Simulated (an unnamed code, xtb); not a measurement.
One start relaxed at several levels (xtb for GFN2-xTB, else the unnamed code in def2-TZVP; correlated levels with the program's default frozen cores; the unnamed code runs unrestricted): GaH4, start shape: trigonal monopyramidal.

```xyz
5

Ga    -0.0988    -0.2095    -0.2205
H      0.3953     0.8380     0.8821
H     -0.1832     0.9669    -1.3003
H     -1.3717    -0.5591     0.6821
H      1.2585    -1.0363    -0.0433
```
Charge 0, spin multiplicity 2.

The start has about C3v symmetry, which a relaxation tends to keep; saddle points are then followed down their imaginary modes, and whether a run stops on one can hang on numerical noise. Bonds are judged by distance (1.2 times the sum of covalent radii, 1.32 for bridging hydrogen, 1.5 where pieces are held stiffly; atoms across a flat four-ring of two O, N, S or halogen bridges, and doubly bridged s-block atoms, are not joined).

The multiplicity alone is fixed; the levels may sit in different spatial states.

```tsv
level	first stationary point	lowering from it (kcal/mol)	final structure	point group	Ga–H bonds (Å)	lowest mode (cm⁻¹)	rough cost (core-s, shared machine)
GFN2-xTB	minimum	0.0	same bonds, four-coordinate with largest angles of 130° and 130°	D2d	1.569	347	-
HF	shallow minimum of a very loose contact (lowest mode 26 cm⁻¹)	0.0	separated GaH3 + H (closest contact Ga···H 4.0 Å), [GaH3].[H]	C3v	1.576	26	40
r2SCAN0	saddle of order 2, 458i, 454i cm⁻¹	22.4	lost Ga–H; formed H–H, centre pyramidal, angles summing to 310° (bonds: 3 Ga–H, 1 H–H); an H2 unit (H–H 0.75 Å) sits side-on at Ga	Cs	1.576 to 2.257	154	100
MP2	minimum	0.0	complex of GaH3 + H (closest contact Ga···H 2.5 Å), [GaH3].[H]	C3v	1.557	167	50
CCSD(T)	minimum	0.0	?	C3v	?	?	800
```

**Question.** Estimate the withheld CCSD(T) entries.

**Answer.** 
- CCSD(T), final structure: unit of GaH3 + H held by a long Ga···H bond of 2.22 Å, [GaH3].[H]
- CCSD(T), Ga–H bonds (Å): 1.568
- CCSD(T), lowest mode (cm⁻¹): 148

GFN2-xTB: This xTB method has no spin polarisation; the multiplicity only sets the occupations.
HF, r2SCAN0: At the end point <S²> = 0.75.
HF, MP2, CCSD(T): Which piece holds the spin is not read from the run.
HF: Distances between the pieces and their soft modes are only loosely converged.
MP2, CCSD(T): At the end point <S²> of the reference = 0.75.
CCSD(T): Another start of this set ends 23.2 kcal/mol lower at this level (GaH2 + H2, closest contact Ga···H 2.43 Å; Cs).
